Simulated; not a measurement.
# Nudged elastic band run: AlClF2H3Si

Input file:

```yaml
crystal:
  periodic: [false, false, false]
  atoms:
    - { symbol: Al, position_ang: [-0.001319, -0.001087, -0.509277] }
    - { symbol: Cl, position_ang: [-0.002366, -0.014327, 1.558621] }
    - { symbol: F, position_ang: [1.418049, 0.004244, -1.343691] }
    - { symbol: F, position_ang: [-1.419793, 0.004712, -1.345207] }
    - { symbol: Si, position_ang: [0.00397, 0.001373, 5.546482] }
    - { symbol: H, position_ang: [-0.769229, -1.197224, 5.990033] }
    - { symbol: H, position_ang: [1.423708, -0.06534, 6.005858] }
    - { symbol: H, position_ang: [-0.65302, 1.267649, 5.989379] }
magnetization:
  spin_polarized: true
  initial_magnetization: 1
basis:
  gaussian: { orbitals: def2-SVP }
hamiltonian:
  xc: pbe0
neb:
  order_check: false
  images: 9
  f_tol: 0.03
  max_iterations: 60
  final_atoms:
    - { symbol: Al, position_ang: [0.19171989, -0.60805196, 0.86022072] }
    - { symbol: Cl, position_ang: [-0.3248849, 1.32906317, 2.59699543] }
    - { symbol: F, position_ang: [1.43978151, 0.15423822, 0.05363992] }
    - { symbol: F, position_ang: [-1.30130282, -0.6370719, 0.11200003] }
    - { symbol: Si, position_ang: [-0.04079002, 0.11244777, 4.3063207] }
    - { symbol: H, position_ang: [-1.01323187, -1.00566222, 4.22206063] }
    - { symbol: H, position_ang: [1.3665967, -0.35728983, 4.28650084] }
    - { symbol: H, position_ang: [-0.31788847, 1.01232674, 5.45445972] }
  initial_path:
    images:
      - { positions_ang: [[-0.001319, -0.001087, -0.509277], [-0.002366, -0.014327, 1.558621], [1.418049, 0.004244, -1.343691], [-1.419793, 0.004712, -1.345207], [0.00397, 0.001373, 5.546482], [-0.769229, -1.197224, 5.990033], [1.423708, -0.06534, 6.005858], [-0.65302, 1.267649, 5.989379]] }
      - { positions_ang: [[-0.00104524, -0.00081683, -0.40742165], [-0.00189187, -0.01145665, 1.74289675], [1.42715223, 0.00346237, -1.24394752], [-1.42852137, 0.00384056, -1.24517097], [0.00316809, 0.00105649, 5.41918555], [-0.76411438, -1.18944955, 5.87148131], [1.41389663, -0.06530509, 5.8841701], [-0.6486441, 1.2586687, 5.87100443]] }
      - { positions_ang: [[-0.00077148, -0.00054666, -0.30556629], [-0.00141773, -0.00858631, 1.9271725], [1.43625547, 0.00268074, -1.14420404], [-1.43724973, 0.00296912, -1.14513494], [0.00236618, 0.00073997, 5.2918891], [-0.75899976, -1.1816751, 5.75292962], [1.40408527, -0.06527018, 5.7624822], [-0.6442682, 1.24968841, 5.75262987]] }
      - { positions_ang: [[-0.00049772, -0.00027649, -0.20371094], [-0.0009436, -0.00571596, 2.11144825], [1.4453587, 0.00189911, -1.04446056], [-1.4459781, 0.00209768, -1.04509892], [0.00156427, 0.00042346, 5.16459264], [-0.75388515, -1.17390064, 5.63437793], [1.3942739, -0.06523527, 5.6407943], [-0.6398923, 1.24070811, 5.6342553]] }
      - { positions_ang: [[-0.00022397, -6.32e-06, -0.10185559], [-0.00046947, -0.00284561, 2.295724], [1.45446193, 0.00111748, -0.94471708], [-1.45470647, 0.00122624, -0.94506289], [0.00076236, 0.00010695, 5.03729619], [-0.74877053, -1.16612619, 5.51582624], [1.38446253, -0.06520036, 5.51910639], [-0.6355164, 1.23172782, 5.51588074]] }
      - { positions_ang: [[4.979e-05, 0.00026385, -2.4e-07], [4.67e-06, 2.473e-05, 2.47999975], [1.46356517, 0.00033585, -0.8449736], [-1.46343483, 0.0003548, -0.84502686], [-3.955e-05, -0.00020956, 4.90999974], [-0.74365591, -1.15835174, 5.39727455], [1.37465116, -0.06516546, 5.39741849], [-0.6311405, 1.22274752, 5.39750617]] }
      - { positions_ang: [[0.03838381, -0.12139931, 0.17204395], [-0.06497325, 0.26583242, 2.50339889], [1.45880844, 0.03111633, -0.6652509], [-1.43100843, -0.12713054, -0.65362148], [-0.00818964, 0.0223219, 4.78926393], [-0.7975711, -1.12781384, 5.16223176], [1.37304027, -0.12359033, 5.17523496], [-0.5684901, 1.18066337, 5.40889688]] }
      - { positions_ang: [[0.07671783, -0.24306247, 0.34408814], [-0.12995116, 0.53164011, 2.52679802], [1.4540517, 0.0618968, -0.48552819], [-1.39858203, -0.25461588, -0.4622161], [-0.01633974, 0.04485337, 4.66852813], [-0.8514863, -1.09727593, 4.92718898], [1.37142938, -0.18201521, 4.95305143], [-0.50583969, 1.13857921, 5.42028759]] }
      - { positions_ang: [[0.11505185, -0.36472564, 0.51613234], [-0.19492907, 0.7974478, 2.55019716], [1.44929497, 0.09267728, -0.30580549], [-1.36615563, -0.38210122, -0.27081072], [-0.02448983, 0.06738484, 4.54779232], [-0.90540149, -1.06673803, 4.69214619], [1.36981848, -0.24044008, 4.7308679], [-0.44318929, 1.09649505, 5.4316783]] }
      - { positions_ang: [[0.15338587, -0.4863888, 0.68817653], [-0.25990699, 1.06325549, 2.57359629], [1.44453824, 0.12345775, -0.12608278], [-1.33372922, -0.50958656, -0.07940535], [-0.03263993, 0.08991631, 4.42705651], [-0.95931668, -1.03620012, 4.45710341], [1.36820759, -0.29886496, 4.50868437], [-0.38053888, 1.0544109, 5.44306901]] }
      - { positions_ang: [[0.19171989, -0.60805196, 0.86022072], [-0.3248849, 1.32906317, 2.59699543], [1.43978151, 0.15423822, 0.05363992], [-1.30130282, -0.6370719, 0.11200003], [-0.04079002, 0.11244777, 4.3063207], [-1.01323187, -1.00566222, 4.22206063], [1.3665967, -0.35728983, 4.28650084], [-0.31788847, 1.01232674, 5.45445972]] }
```

Launched with:

```bash
$ dft run input.yaml --threads 4 --pin off --max-ram 5120MiB --backend cpu --events-out ev --progress --plain --runs-dir out
```

Output, in part (warnings, iteration lines):

```
NEB end point (image 0): max|allowed force component| = 1.041e-2 eV/Å (the criterion of neb.relax_end_points is 1.000e-2)
NEB end point (image 10): max|allowed force component| = 1.667e-2 eV/Å (the criterion of neb.relax_end_points is 1.000e-2)
NEB iter   1: max|band force component| = 2.208e0 eV/Å  barrier→ = 1.0550 eV  barrier← = 0.9316 eV  Δτ_max = 0.2000 Å  (316 SCF iters)
NEB iter   2: max|band force component| = 1.223e0 eV/Å  barrier→ = 0.7925 eV  barrier← = 0.6691 eV  Δτ_max = 0.2000 Å  (295 SCF iters)
NEB iter   3: max|band force component| = 2.667e0 eV/Å  barrier→ = 0.7449 eV  barrier← = 0.6215 eV  Δτ_max = 0.1016 Å  (290 SCF iters)
NEB iter   4: max|band force component| = 3.703e0 eV/Å  barrier→ = 0.6984 eV  barrier← = 0.5750 eV  Δτ_max = 0.0498 Å  (282 SCF iters)
NEB iter   5: max|band force component| = 1.969e0 eV/Å  barrier→ = 0.6478 eV  barrier← = 0.5244 eV  Δτ_max = 0.1011 Å  (282 SCF iters)
NEB iter   6: max|band force component| = 6.699e-1 eV/Å  barrier→ = 0.4939 eV  barrier← = 0.3705 eV  Δτ_max = 0.1966 Å  (281 SCF iters)
NEB iter   7: max|band force component| = 1.060e0 eV/Å  barrier→ = 0.5021 eV  barrier← = 0.3787 eV  Δτ_max = 0.1041 Å  (282 SCF iters)
NEB iter   8: max|band force component| = 1.154e0 eV/Å  barrier→ = 0.5186 eV  barrier← = 0.3952 eV  Δτ_max = 0.0501 Å  (281 SCF iters)
NEB iter   9: max|band force component| = 5.667e-1 eV/Å  barrier→ = 0.5137 eV  barrier← = 0.3903 eV  Δτ_max = 0.1009 Å  (283 SCF iters)
NEB iter  10: max|band force component| = 1.155e0 eV/Å  barrier→ = 0.5211 eV  barrier← = 0.3977 eV  Δτ_max = 0.0502 Å  (279 SCF iters)
NEB iter  11: max|band force component| = 5.059e-1 eV/Å  barrier→ = 0.5047 eV  barrier← = 0.3813 eV  CI = image 4  Δτ_max = 0.1006 Å  (281 SCF iters)
NEB iter  12: max|band force component| = 8.385e-1 eV/Å  barrier→ = 0.5541 eV  barrier← = 0.4306 eV  CI = image 4  Δτ_max = 0.0501 Å  (275 SCF iters)
NEB iter  13: max|band force component| = 5.017e-1 eV/Å  barrier→ = 0.5777 eV  barrier← = 0.4542 eV  CI = image 4  Δτ_max = 0.0501 Å  (280 SCF iters)
NEB iter  14: max|band force component| = 4.069e-1 eV/Å  barrier→ = 0.5978 eV  barrier← = 0.4744 eV  CI = image 4  Δτ_max = 0.1007 Å  (279 SCF iters)
NEB iter  15: max|band force component| = 8.492e-1 eV/Å  barrier→ = 0.6179 eV  barrier← = 0.4945 eV  CI = image 4  Δτ_max = 0.0501 Å  (276 SCF iters)
NEB iter  16: max|band force component| = 6.453e-1 eV/Å  barrier→ = 0.6205 eV  barrier← = 0.4971 eV  CI = image 4  Δτ_max = 0.0501 Å  (274 SCF iters)
NEB iter  17: max|band force component| = 3.600e-1 eV/Å  barrier→ = 0.6186 eV  barrier← = 0.4952 eV  CI = image 4  Δτ_max = 0.0501 Å  (279 SCF iters)
NEB iter  18: max|band force component| = 5.382e-1 eV/Å  barrier→ = 0.6156 eV  barrier← = 0.4922 eV  CI = image 4  Δτ_max = 0.0251 Å  (275 SCF iters)
NEB iter  19: max|band force component| = 2.849e-1 eV/Å  barrier→ = 0.6153 eV  barrier← = 0.4919 eV  CI = image 4  Δτ_max = 0.0502 Å  (282 SCF iters)
NEB iter  20: max|band force component| = 1.952e-1 eV/Å  barrier→ = 0.6123 eV  barrier← = 0.4889 eV  CI = image 4  Δτ_max = 0.1001 Å  (284 SCF iters)
NEB iter  21: max|band force component| = 1.505e0 eV/Å  barrier→ = 0.6072 eV  barrier← = 0.4837 eV  CI = image 4  Δτ_max = 0.0502 Å  (273 SCF iters)
NEB iter  22: max|band force component| = 5.806e-1 eV/Å  barrier→ = 0.6050 eV  barrier← = 0.4816 eV  CI = image 4  Δτ_max = 0.1011 Å  (279 SCF iters)
NEB iter  23: max|band force component| = 4.321e-1 eV/Å  barrier→ = 0.6033 eV  barrier← = 0.4799 eV  CI = image 4  Δτ_max = 0.1003 Å  (276 SCF iters)
NEB iter  24: max|band force component| = 8.187e-1 eV/Å  barrier→ = 0.6020 eV  barrier← = 0.4786 eV  CI = image 4  Δτ_max = 0.0505 Å  (275 SCF iters)
NEB iter  25: max|band force component| = 2.916e-1 eV/Å  barrier→ = 0.6014 eV  barrier← = 0.4780 eV  CI = image 4  Δτ_max = 0.0501 Å  (271 SCF iters)
NEB iter  26: max|band force component| = 2.317e-1 eV/Å  barrier→ = 0.6010 eV  barrier← = 0.4776 eV  CI = image 4  Δτ_max = 0.0500 Å  (274 SCF iters)
NEB iter  27: max|band force component| = 1.930e-1 eV/Å  barrier→ = 0.6008 eV  barrier← = 0.4774 eV  CI = image 4  Δτ_max = 0.0500 Å  (274 SCF iters)
NEB iter  28: max|band force component| = 3.018e-1 eV/Å  barrier→ = 0.6007 eV  barrier← = 0.4772 eV  CI = image 4  Δτ_max = 0.0251 Å  (268 SCF iters)
NEB iter  29: max|band force component| = 1.105e-1 eV/Å  barrier→ = 0.6006 eV  barrier← = 0.4772 eV  CI = image 4  Δτ_max = 0.0501 Å  (273 SCF iters)
NEB iter  30: max|band force component| = 3.321e-1 eV/Å  barrier→ = 0.6006 eV  barrier← = 0.4772 eV  CI = image 4  Δτ_max = 0.0251 Å  (260 SCF iters)
NEB iter  31: max|band force component| = 1.987e-1 eV/Å  barrier→ = 0.6006 eV  barrier← = 0.4772 eV  CI = image 4  Δτ_max = 0.0251 Å  (258 SCF iters)
NEB iter  32: max|band force component| = 9.650e-2 eV/Å  barrier→ = 0.6006 eV  barrier← = 0.4772 eV  CI = image 4  Δτ_max = 0.0501 Å  (266 SCF iters)
NEB iter  33: max|band force component| = 2.141e-1 eV/Å  barrier→ = 0.6006 eV  barrier← = 0.4772 eV  CI = image 4  Δτ_max = 0.0250 Å  (262 SCF iters)
NEB iter  34: max|band force component| = 1.192e-1 eV/Å  barrier→ = 0.6006 eV  barrier← = 0.4772 eV  CI = image 4  Δτ_max = 0.0251 Å  (262 SCF iters)
NEB iter  35: max|band force component| = 1.257e-1 eV/Å  barrier→ = 0.6006 eV  barrier← = 0.4771 eV  CI = image 4  Δτ_max = 0.0125 Å  (263 SCF iters)
NEB iter  36: max|band force component| = 1.318e-1 eV/Å  barrier→ = 0.6006 eV  barrier← = 0.4771 eV  CI = image 4  Δτ_max = 0.0063 Å  (238 SCF iters)
NEB iter  37: max|band force component| = 1.326e-1 eV/Å  barrier→ = 0.6006 eV  barrier← = 0.4771 eV  CI = image 4  Δτ_max = 0.0125 Å  (223 SCF iters)
NEB iter  38: max|band force component| = 1.385e-1 eV/Å  barrier→ = 0.6005 eV  barrier← = 0.4771 eV  CI = image 4  Δτ_max = 0.0250 Å  (236 SCF iters)
NEB iter  39: max|band force component| = 2.102e-1 eV/Å  barrier→ = 0.6005 eV  barrier← = 0.4771 eV  CI = image 4  Δτ_max = 0.0125 Å  (253 SCF iters)
NEB iter  40: max|band force component| = 1.471e-1 eV/Å  barrier→ = 0.6005 eV  barrier← = 0.4771 eV  CI = image 4  Δτ_max = 0.0250 Å  (233 SCF iters)
NEB iter  41: max|band force component| = 2.545e-1 eV/Å  barrier→ = 0.6005 eV  barrier← = 0.4771 eV  CI = image 4  Δτ_max = 0.0125 Å  (249 SCF iters)
NEB iter  42: max|band force component| = 1.504e-1 eV/Å  barrier→ = 0.6005 eV  barrier← = 0.4771 eV  CI = image 4  Δτ_max = 0.0125 Å  (235 SCF iters)
NEB iter  43: max|band force component| = 1.502e-1 eV/Å  barrier→ = 0.6005 eV  barrier← = 0.4771 eV  CI = image 4  Δτ_max = 0.0250 Å  (232 SCF iters)
NEB iter  44: max|band force component| = 4.033e-1 eV/Å  barrier→ = 0.6005 eV  barrier← = 0.4771 eV  CI = image 4  Δτ_max = 0.0125 Å  (247 SCF iters)
NEB iter  45: max|band force component| = 2.168e-1 eV/Å  barrier→ = 0.6005 eV  barrier← = 0.4771 eV  CI = image 4  Δτ_max = 0.0250 Å  (230 SCF iters)
NEB iter  46: max|band force component| = 1.538e-1 eV/Å  barrier→ = 0.6005 eV  barrier← = 0.4771 eV  CI = image 4  Δτ_max = 0.0502 Å  (247 SCF iters)
NEB iter  47: max|band force component| = 3.920e-1 eV/Å  barrier→ = 0.6005 eV  barrier← = 0.4771 eV  CI = image 4  Δτ_max = 0.0250 Å  (258 SCF iters)
NEB iter  48: max|band force component| = 1.562e-1 eV/Å  barrier→ = 0.6005 eV  barrier← = 0.4771 eV  CI = image 4  Δτ_max = 0.0500 Å  (246 SCF iters)
NEB iter  49: max|band force component| = 1.584e-1 eV/Å  barrier→ = 0.6005 eV  barrier← = 0.4771 eV  CI = image 4  Δτ_max = 0.1002 Å  (259 SCF iters)
NEB iter  50: max|band force component| = 7.787e-1 eV/Å  barrier→ = 0.6005 eV  barrier← = 0.4771 eV  CI = image 4  Δτ_max = 0.0501 Å  (265 SCF iters)
NEB iter  51: max|band force component| = 3.283e-1 eV/Å  barrier→ = 0.6005 eV  barrier← = 0.4771 eV  CI = image 4  Δτ_max = 0.1001 Å  (256 SCF iters)
NEB iter  52: max|band force component| = 1.423e0 eV/Å  barrier→ = 0.6005 eV  barrier← = 0.4771 eV  CI = image 4  Δτ_max = 0.0501 Å  (259 SCF iters)
NEB iter  53: max|band force component| = 6.279e-1 eV/Å  barrier→ = 0.6005 eV  barrier← = 0.4771 eV  CI = image 4  Δτ_max = 0.1002 Å  (261 SCF iters)
NEB iter  54: max|band force component| = 1.675e-1 eV/Å  barrier→ = 0.6005 eV  barrier← = 0.4771 eV  CI = image 4  Δτ_max = 0.2000 Å  (268 SCF iters)
NEB iter  55: max|band force component| = 7.141e-1 eV/Å  barrier→ = 0.6005 eV  barrier← = 0.4770 eV  CI = image 4  Δτ_max = 0.1002 Å  (270 SCF iters)
NEB iter  56: max|band force component| = 3.450e-1 eV/Å  barrier→ = 0.6005 eV  barrier← = 0.4770 eV  CI = image 4  Δτ_max = 0.1006 Å  (273 SCF iters)
NEB iter  57: max|band force component| = 1.093e0 eV/Å  barrier→ = 0.6005 eV  barrier← = 0.4770 eV  CI = image 4  Δτ_max = 0.0498 Å  (275 SCF iters)
NEB iter  58: max|band force component| = 3.312e-1 eV/Å  barrier→ = 0.6004 eV  barrier← = 0.4770 eV  CI = image 4  Δτ_max = 0.1004 Å  (266 SCF iters)
NEB iter  59: max|band force component| = 4.750e-1 eV/Å  barrier→ = 0.6004 eV  barrier← = 0.4770 eV  CI = image 4  Δτ_max = 0.0503 Å  (248 SCF iters)
NEB iter  60: max|band force component| = 5.792e-1 eV/Å  barrier→ = 0.6004 eV  barrier← = 0.4770 eV  CI = image 4  Δτ_max = 0.0252 Å  (231 SCF iters)
Error: NEB band did not converge after 60 iterations: max|band force component| = 5.79e-1 eV/Å (threshold 3.0e-2); raise `neb.max_iterations` in a new run, which can start from the last band evaluated (`neb.initial_path`, with `crystal.atoms` and `neb.final_atoms` set to its first and last images), …
```

It did not converge within its limit. The band didn't meet its force threshold, so its energies are provisional: the largest band force was still 0.58 eV/Å, and over the last iterations the top stayed at 0.60 eV. Neighbouring images lie up to 1.9 Å apart, so the band is torn or far too coarse. Inner images lie below an end point, which means an intermediate or an end that isn't the lowest structure nearby.

Final band (atoms are numbered from 1 in the order of the input):

| image | path coordinate (Å) | energy (kcal/mol) | Al1–Cl2 (Å) | Cl2–Si5 (Å) |
| --- | --- | --- | --- | --- |
| 0 | 0.00 | 0.0 | 2.07 | 3.99 |
| 1 | 1.86 | -0.1 | 2.07 | 4.02 |
| 2 | 3.72 | 0.1 | 2.06 | 3.92 |
| 3 | 5.62 | -2.2 | 2.07 | 4.03 |
| 4 | 7.52 | 13.8 | 2.23 | 2.49 |
| 5 | 8.91 | 2.3 | 2.68 | 2.12 |
| 6 | 10.29 | -1.5 | 2.59 | 2.14 |
| 7 | 11.68 | -0.5 | 2.62 | 2.13 |
| 8 | 13.07 | 1.6 | 2.66 | 2.12 |
| 9 | 14.46 | 2.7 | 2.66 | 2.12 |
| 10 | 15.84 | 2.8 | 2.65 | 2.12 |

Run time: 18 min on 4 threads of Arm Neoverse V1 (shared host), peak memory 0.3 GiB.
